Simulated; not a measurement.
The numbers below are computed, except where a source is named.
Coulomb parameter of the 6d shell of neutral hassium in the model configuration [Rn] 5f14 6d4 7s2 7p2, as a second difference U = [E(n + 0.25) + E(n - 0.25) - 2 E(n)] / (0.25)^2 with all orbitals relaxed. "Bare": the charge of the atom changes with n. "Screened": the 7p shell takes up the change at fixed total charge, which measures U(6d,6d) + U(7p,7p) - 2 U(6d,7p). Code: a radial shooting solver on a logarithmic mesh with Libxc functionals. Model: scalar-relativistic Kohn-Sham, LDA (Slater exchange, Perdew-Wang correlation), spin-unpolarised, spherical densities, finite nucleus; Fermi nuclear charge, rms radius 5.97 fm (estimated from 0.836 A^(1/3) + 0.57 fm).

case,configuration,E - E(n) (eV)
start,[Rn] 5f14 6d4 7s2 7p2,0.000
bare +0.25,[Rn] 5f14 6d4.25 7s2 7p2,-2.459
bare -0.25,[Rn] 5f14 6d3.75 7s2 7p2,2.984
screened +0.25,[Rn] 5f14 6d4.25 7s2 7p1.75,-1.847
screened -0.25,[Rn] 5f14 6d3.75 7s2 7p2.25,1.959

U(bare) = 8.398 eV, U(screened by 7p) = 1.794 eV, against the Slater integral F0(6d,6d) = 12.917 eV with frozen orbitals. The step up makes a negative ion, whose loosely bound charge lowers the bare value.

Time and hardware: 5 timed runs behind this needed 0.18 to 0.19 s of wall time each (median 0.18 s), on one thread (processor not recorded).
